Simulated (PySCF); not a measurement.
PySCF input file for Al(H)2(Cl)(OH2) (AlClH4O), SMILES O.[AlH2][Cl] (of its parts, which are bonded in the computed structure), neutral, multiplicity 1, TDA-ωB97X/def2-SVPD. Geometry: PBE-D3(BJ)/def2-TZVP.

```python
import numpy as np
from pyscf import gto, scf, dft, tdscf

mol = gto.M(
    atom='''
    Al    0.94924374   -0.23027336    0.00346402
    H     1.50792414   -0.82298471    1.37809586
    H     1.86467199    0.04649951   -1.26426094
    Cl   -1.11566775   -0.73019443   -0.45024489
    O     0.41006363    1.61098307    0.66937987
    H    -0.55845879    1.60781366    0.50575722
    H     0.53153661    1.68766595    1.63449974
    ''',
    basis='def2-SVPD',
    charge=0,
    spin=0,
    max_memory=1600,
    verbose=4,
)
mf = dft.RKS(mol, xc='wb97x').density_fit(auxbasis='def2-universal-jkfit')
mf.grids.level = 3
mf.conv_tol = 1e-9
mf.max_cycle = 100
mf.kernel()
mf.grids = dft.Grids(mol).set(level=1).build(with_non0tab=True)  # coarser grid for the response kernel
td = tdscf.TDA(mf)
td.singlet = True
td.nstates = 10
td.conv_tol = 1e-4
td.kernel(x0=td.get_init_guess(mf, 15))
td.analyze()
tt = tdscf.TDA(mf)
tt.singlet = False
tt.nstates = 4
tt.conv_tol = 1e-4
tt.kernel(x0=tt.get_init_guess(mf, 9))
tt.analyze(verbose=3)
```

Program output:

```
PySCF version 2.14.0

[INPUT] verbose = 4
[INPUT] num. atoms = 7
[INPUT] num. electrons = 42
[INPUT] charge = 0
[INPUT] spin (= nelec alpha-beta = 2S) = 0
[INPUT] symmetry False subgroup None
[INPUT] Mole.unit = angstrom
[INPUT] Symbol           X                Y                Z      unit          X                Y                Z       unit  Magmom
[INPUT]  1 Al     0.949243740000  -0.230273360000   0.003464020000 AA    1.793810694058  -0.435153584183   0.006546049090 Bohr   0.0
[INPUT]  2 H      1.507924140000  -0.822984710000   1.378095860000 AA    2.849563641220  -1.555215706605   2.604223748797 Bohr   0.0
[INPUT]  3 H      1.864671990000   0.046499510000  -1.264260940000 AA    3.523719373248   0.087871338826  -2.389106926585 Bohr   0.0
[INPUT]  4 Cl    -1.115667750000  -0.730194430000  -0.450244890000 AA   -2.108306493510  -1.379867490383  -0.850839531085 Bohr   0.0
[INPUT]  5 O      0.410063630000   1.610983070000   0.669379870000 AA    0.774907954345   3.044316793611   1.264944627597 Bohr   0.0
[INPUT]  6 H     -0.558458790000   1.607813660000   0.505757220000 AA   -1.055334164956   3.038327476735   0.955742631321 Bohr   0.0
[INPUT]  7 H      0.531536610000   1.687665950000   1.634499740000 AA    1.004458618080   3.189226435254   3.088756859273 Bohr   0.0

nuclear repulsion = 143.454734904395
number of shells = 46
number of NR pGTOs = 160
number of NR cGTOs = 106
basis = def2-SVPD
ecp = {}


[settings echo left out]
init E= -779.876107034342
  HOMO = -0.337730544426147  LUMO = -0.00115079652688443  gap/eV = 9.15880
cycle= 1 E= -779.996317141651  delta_E= -0.12  |g|= 0.488  |ddm|= 2.35
  HOMO = -0.357299196889189  LUMO = 0.0334366857698303  gap/eV = 10.63246
cycle= 2 E= -780.027199033933  delta_E= -0.0309  |g|= 0.391  |ddm|= 0.939
  HOMO = -0.37761012626394  LUMO = 0.0312577956042221  gap/eV = 11.12586
cycle= 3 E= -780.054592258644  delta_E= -0.0274  |g|= 0.0621  |ddm|= 0.359
  HOMO = -0.380475470499227  LUMO = 0.0385796823123257  gap/eV = 11.40307
cycle= 4 E= -780.055378931885  delta_E= -0.000787  |g|= 0.0183  |ddm|= 0.0876
  HOMO = -0.380396896078902  LUMO = 0.0389167200828329  gap/eV = 11.41010
cycle= 5 E= -780.055477245205  delta_E= -9.83e-05  |g|= 0.00301  |ddm|= 0.0297
  HOMO = -0.380413664181617  LUMO = 0.038836161519165  gap/eV = 11.40837
cycle= 6 E= -780.055481482921  delta_E= -4.24e-06  |g|= 0.00064  |ddm|= 0.00815
  HOMO = -0.380383652371248  LUMO = 0.0387960059123591  gap/eV = 11.40646
cycle= 7 E= -780.055481727158  delta_E= -2.44e-07  |g|= 0.00011  |ddm|= 0.00177
  HOMO = -0.38038757087249  LUMO = 0.0387890012729648  gap/eV = 11.40638
cycle= 8 E= -780.055481736474  delta_E= -9.32e-09  |g|= 3.46e-05  |ddm|= 0.000355
  HOMO = -0.380388747697441  LUMO = 0.0387910326298564  gap/eV = 11.40646
cycle= 9 E= -780.055481737298  delta_E= -8.23e-10  |g|= 7.67e-06  |ddm|= 0.000104
  HOMO = -0.380389008821555  LUMO = 0.0387908939779478  gap/eV = 11.40647
Extra cycle  E= -780.055481737349  delta_E= -5.13e-11  |g|= 3.04e-06  |ddm|= 2.46e-05
converged SCF energy = -780.055481737349
tot grids = 27736


******** <class 'pyscf.tdscf.rks.TDA'> for <class 'pyscf.df.df_jk.DFRKS'> ********
nstates = 10 singlet
deg_eia_thresh = 1.000e-03
wfnsym = None
conv_tol = 0.0001
eigh lindep = 1e-12
eigh level_shift = 0
eigh max_cycle = 100


Excitation energies (eV)
[6.72341205 7.46124546 8.13236662 8.14606089 8.24791791 8.33976574
 8.54824303 8.61319247 8.81191469 9.14384675]

** Singlet excitation energies and oscillator strengths **
Excited State   1:      6.72341 eV    184.41 nm  f=0.0138
      21 -> 22        0.56154
      21 -> 23       -0.36110
Excited State   2:      7.46125 eV    166.17 nm  f=0.0018
      21 -> 22       -0.29702
      21 -> 23       -0.46573
      21 -> 24        0.33181
      21 -> 25        0.19314
Excited State   3:      8.13237 eV    152.46 nm  f=0.0558
      19 -> 22       -0.34738
      19 -> 24        0.10866
      20 -> 22       -0.38173
      20 -> 24        0.10037
      21 -> 22       -0.15644
      21 -> 23       -0.11368
      21 -> 24       -0.26154
      21 -> 25       -0.19498
Excited State   4:      8.14606 eV    152.20 nm  f=0.0988
      20 -> 22       -0.45256
      21 -> 22        0.13754
      21 -> 23        0.22204
      21 -> 24        0.35493
      21 -> 25        0.14203
      21 -> 28       -0.10810
Excited State   5:      8.24792 eV    150.32 nm  f=0.0508
      18 -> 22       -0.42045
      18 -> 23        0.12385
      19 -> 22        0.25129
      20 -> 22       -0.14562
      20 -> 23       -0.34400
      20 -> 24        0.14558
      21 -> 26        0.12706
Excited State   6:      8.33977 eV    148.67 nm  f=0.0578
      18 -> 22       -0.18288
      19 -> 22       -0.41184
      19 -> 23        0.17123
      20 -> 22        0.23324
      20 -> 23       -0.23238
      21 -> 23        0.19846
      21 -> 24        0.22676
Excited State   7:      8.54824 eV    145.04 nm  f=0.2123
      18 -> 22       -0.18704
      19 -> 23        0.40903
      20 -> 23        0.31158
      21 -> 24       -0.14316
      21 -> 25        0.32146
      21 -> 27        0.11484
Excited State   8:      8.61319 eV    143.95 nm  f=0.1495
      18 -> 22        0.33148
      18 -> 23       -0.27518
      19 -> 23        0.20114
      20 -> 23       -0.35241
      21 -> 24       -0.12689
      21 -> 25        0.25835
Excited State   9:      8.81191 eV    140.70 nm  f=0.0445
      19 -> 22       -0.19673
      19 -> 23       -0.34115
      19 -> 24        0.19202
      21 -> 22        0.14571
      21 -> 24       -0.15593
      21 -> 25        0.39570
      21 -> 26       -0.21403
Excited State  10:      9.14385 eV    135.59 nm  f=0.3428
      17 -> 22       -0.14537
      18 -> 22       -0.25594
      18 -> 23       -0.53221
      18 -> 24        0.24192
      19 -> 23       -0.10882

** Transition electric dipole moments (AU) **
state          X           Y           Z        Dip. S.      Osc.
  1        -0.0122     -0.0064     -0.2891      0.0838      0.0138
  2         0.0428      0.0859      0.0276      0.0100      0.0018
  3         0.1456     -0.3266     -0.3899      0.2799      0.0558
  4         0.0395     -0.6244     -0.3220      0.4950      0.0988
  5         0.3006     -0.1343      0.3784      0.2515      0.0508
  6         0.2033      0.4750     -0.1262      0.2829      0.0578
  7        -0.2854      0.0058      0.9654      1.0135      0.2123
  8         0.1476     -0.6866      0.4641      0.7086      0.1495
  9        -0.2150     -0.1793      0.3572      0.2059      0.0445
 10        -1.0576     -0.5537     -0.3242      1.5302      0.3428

** Transition velocity dipole moments (imaginary part, AU) **
state          X           Y           Z        Dip. S.      Osc.
  1        -0.0031     -0.0056     -0.0512      0.0027      0.0072
  2         0.0148      0.0260     -0.0094      0.0010      0.0024
  3         0.0339     -0.0988     -0.0657      0.0152      0.0340
  4         0.0238     -0.1418     -0.1081      0.0324      0.0721
  5         0.0669     -0.0466      0.0941      0.0155      0.0341
  6         0.0314      0.1134     -0.0535      0.0167      0.0363
  7        -0.0675     -0.0046      0.2896      0.0885      0.1877
  8         0.0237     -0.1969      0.1404      0.0590      0.1244
  9        -0.0670     -0.0550      0.0939      0.0163      0.0336
 10        -0.3177     -0.1686     -0.0974      0.1388      0.2755

** Transition magnetic dipole moments (imaginary part, AU) **
state          X           Y           Z
  1        -1.3460     -0.2391     -0.1499
  2        -0.3860      1.6283      0.3568
  3        -0.4694     -0.4785     -0.6847
  4         0.1655      0.4930      0.3665
  5         0.4765      0.7173     -1.3560
  6        -0.0483      0.2095     -1.0301
  7         0.0187      0.7079      0.2335
  8        -0.0547      0.5391      0.4071
  9         0.0096      0.8554      0.3784
 10        -0.1078     -0.2918      0.6442


******** <class 'pyscf.tdscf.rks.TDA'> for <class 'pyscf.df.df_jk.DFRKS'> ********
nstates = 4 triplet
deg_eia_thresh = 1.000e-03
wfnsym = None
conv_tol = 0.0001
eigh lindep = 1e-12
eigh level_shift = 0
eigh max_cycle = 100


Excitation energies (eV)
[6.43155743 7.25521973 7.60428441 7.70918849]

** Triplet excitation energies and oscillator strengths **
Excited State   1:      6.43156 eV    192.77 nm  f=0.0000
Excited State   2:      7.25522 eV    170.89 nm  f=0.0000
Excited State   3:      7.60428 eV    163.05 nm  f=0.0000
Excited State   4:      7.70919 eV    160.83 nm  f=0.0000
```

The run converged.
